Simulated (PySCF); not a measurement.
## Sm(Cp)(OCH3)2 at several levels of theory

Computed with PySCF 2.14.0 (density fitting, no spin-orbit coupling) at the geometry relaxed with PBE0:

```xyz
21
Sm(Cp)(OCH3)2 (singlet in the valence; each metal's 4f electrons, 5 of them, lie in its core potential, out of spins and levels)
Sm    0.0000   -0.0199   -0.4091
C     0.0000    1.2013    2.0550
C    -1.1486    0.3689    2.0753
C    -0.7113   -0.9742    2.0767
C     0.7113   -0.9742    2.0767
C     1.1486    0.3689    2.0753
H     0.0000    2.2927    2.0891
H    -2.1860    0.7053    2.0908
H    -1.3540   -1.8555    2.1156
H     1.3540   -1.8555    2.1156
H     2.1860    0.7053    2.0908
O     1.7605   -0.0084   -1.5475
C     2.9362    0.0041   -2.2689
H     3.0092    0.8938   -2.9249
H     3.8283    0.0127   -1.6117
H     3.0273   -0.8836   -2.9256
O    -1.7605   -0.0084   -1.5475
C    -2.9362    0.0041   -2.2689
H    -3.0273   -0.8836   -2.9256
H    -3.8283    0.0127   -1.6117
H    -3.0092    0.8938   -2.9249
```

```
level                                                              basis    state  HOMO (eV)  gap (eV)  charge on Sm1 (e)  population of f-type functions on Sm1 (polarisation alone where 4f lies in the core)  dipole about the centre of mass (D)  largest force component (eV/Å)
 PBE0      Sm lcecp-1-SVP with ECP51, C def2-SVP, H def2-SVP, O def2-SVP  singlet      -6.55      5.21               1.15                                                                                  0.09                                 0.43                            0.01
TPSSh                                                           the same  singlet      -5.87      4.32               1.11                                                                                  0.08                                 0.49                            0.39
 PBE0  Sm lcecp-1-TZVP with ECP51, C def2-TZVP, H def2-TZVP, O def2-TZVP  singlet      -6.56      5.18               1.51                                                                                  0.10                                 0.18                            0.41
```

In the lcecp rows the 4f levels are missing from HOMO and gap, and the state counts the valence alone.

Charges are Mulliken's, which hang on the basis. The relaxation used the grid (50, 194), these runs (75, 302) or, all-electron (x2c bases, spin-free X2C Hamiltonian), (99, 590).

Q: What does BLYP with Sm lcecp-1-SVP with ECP51, C def2-SVP, H def2-SVP, O def2-SVP give here?

A: state singlet, HOMO (eV) -5.18, gap (eV) 3.13, charge on Sm1 (e) 0.86, population of f-type functions on Sm1 (polarisation alone where 4f lies in the core) 0.08, dipole about the centre of mass (D) 0.54, largest force component (eV/Å) 0.54. Time: 21 s on 4 threads of Intel(R) Xeon(R) 6975P-C (Granite Rapids), on a shared host, from an already converged density.

In the first row's basis the gap widens with exact exchange: 3.1 eV for BLYP (none); 4.3 to 5.2 eV for TPSSh, PBE0 (a fixed share).

No frequency check is given that shows the relaxed geometry to be a minimum. An lcecp potential fixes the number of 4f electrons, so in runs with it no electron can move into or out of that shell.
